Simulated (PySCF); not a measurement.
Identify the unknown among the candidates.

All candidates are C5H14N2Si.

* UV, first state: lowest singlet excitation: 5.82 eV (213 nm, f = 0.011) [TDDFT wB97X-D/def2-SVPD]
* 13C NMR: chemical shifts (computed TMS as zero) by class: 47.3 (1 C), 46.3 (1 C), 45.6 (1 C), 37.6 (1 C), 31.4 (1 C) ppm [GIAO HF/pcSseg-1]
* UV, strongest line: among the 10 lowest singlet transitions: S5 at 7.01 eV (177 nm, f = 0.057) [TDDFT wB97X-D/def2-SVPD]
* NMR, other nuclei: isotropic shieldings of nuclei other than C and H, by class: 239 (1 N), 253 (1 N), 445 (1 Si) ppm [GIAO HF/pcSseg-1]
* Rotational structure: rotational constants A, B, C: 3.227, 0.931, 0.776 GHz [PBE0-D3(BJ)/def2-SVP]
* 1H NMR: chemical shifts (computed TMS as zero) by class: 4.15 (3 H), 2.72 (1 H), 2.58 (1 H), 2.45 (1 H), 2.35 (1 H), 2.26 (1 H), 2.09 (1 H), 1.88 (1 H), 1.50 (1 H), 0.89 (1 H), 0.38 (2 H) ppm [GIAO HF/pcSseg-1]

Gas-phase values; electronic properties from PySCF, density fitting. Levels stand in brackets. The structure is a single PBE0-D3(BJ)/def2-SVP conformer in the gas phase; no vibrational or solvent corrections. NMR values are class means; diastereotopic atoms form classes of their own.

Question: Which candidate is it?
A. `CCCN1CCN[SiH2]1`
B. `CC(C)N1CCN[SiH2]1`
C. `NC[C@@H]1CCN([SiH3])C1`

Answer: C. It is `NC[C@@H]1CCN([SiH3])C1`. Numbering: `[NH2:1][CH2:2][C@@H:3]1[CH2:4][CH2:5][N:6]([SiH3:7])[CH2:8]1`. Its formula, C5H14N2Si, gives 1 degree of unsaturation: 1 ring and 0 π bonds in the structure found. 5 carbons fall into 5 classes; from least to most shielded: ring sp3 carbon bound to nitrogen [C8] (47.3 ppm), chain sp3 carbon bound to nitrogen [C2] (46.3 ppm), ring sp3 carbon bound to nitrogen [C5] (45.6 ppm), sp3 CH carbon [C3] (37.6 ppm), ring CH2 carbon [C4] (31.4 ppm). Hydrogen classes from least to most shielded: 3 H on an SiH3 silicon, Si7 (4.15 ppm), 1 H on an sp3 carbon bound to nitrogen, C5 (2.72 ppm), 1 H on an sp3 carbon bound to nitrogen, C8 (2.58 ppm), 1 H on an sp3 carbon bound to nitrogen, C2 (2.45 ppm), 1 H on an sp3 carbon bound to nitrogen, C5 (2.35 ppm), 1 H on an sp3 carbon bound to nitrogen, C8 (2.26 ppm), 1 H on an sp3 carbon bound to nitrogen, C2 (2.09 ppm), 1 H on an sp3 CH carbon, C3 (1.88 ppm), 1 H on a ring CH2 carbon, C4 (1.50 ppm), 1 H on a ring CH2 carbon, C4 (0.89 ppm), 2 H on a primary amine nitrogen, N1 (0.38 ppm). The other shieldings belong to: 239 ppm, primary amine nitrogen [N1]; 253 ppm, silicon-bound nitrogen [N6]; 445 ppm, SiH3 silicon [Si7]. The optimised geometry has point group C1 and is an asymmetric top.

The others, at the same levels:
- `CC(C)N1CCN[SiH2]1` fails: its computed lowest singlet excitation is 5.98 eV (207 nm, f = 0.007) (against 5.82 eV), rotational constant A is 2.915 GHz (against 3.227 GHz) and smallest rotational constant is 1.043 GHz (against 0.776 GHz).
- `CCCN1CCN[SiH2]1` fails: its computed lowest singlet excitation is 6.05 eV (205 nm, f = 0.009) (against 5.82 eV), strongest line among the 10 lowest singlet transitions is S8 at 7.59 eV (163 nm, f = 0.091) (against S5 at 7.01 eV) and rotational constant A is 3.913 GHz (against 3.227 GHz).

Wall time of the runs with 22 atoms in the input: HF/pcSseg-1 NMR shielding, 37 s; PBE0-D3(BJ)/def2-SVP geometry optimisation (3 runs), 94 s to 6.8 min each; TDDFT wB97X-D/def2-SVPD (3 runs), 2.7 to 15 min each. They ran on one thread of various AMD EPYC, Arm Neoverse and Intel Xeon processors. The times give a sense of scale, and aren't a controlled comparison. The hosts were shared with other jobs, which can slow a run.
